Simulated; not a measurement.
`BC=C1CC1`, charge 0, multiplicity 1.

**Question.** Give a relaxed structure at PBE0-D4/def2-TZVP. (Best estimate.)

**Answer.** Computed: 
Z-matrix (Å, degrees):
```
C
C 1 1.528
C 1 1.455 2 58.4
H 1 1.085 2 118.0 3 107.8
H 1 1.085 2 118.0 3 -107.8
H 2 1.085 1 118.1 3 107.7
H 2 1.086 1 118.1 3 -107.7
C 3 1.335 1 147.5 2 179.9
B 8 1.526 3 120.7 1 0.0
H 8 1.089 3 116.9 1 -179.9
H 9 1.198 8 119.3 3 0.1
H 9 1.198 8 121.4 3 -179.9
```
Point group Cs.
This is one stationary point; other conformers may exist.

Wall-clock time of a run on this molecule (12 atoms): PBE0-D4/def2-TZVP relaxation, 19 s. It ran on 4 threads of Arm Neoverse V2. The host was shared, and the program was a development build.
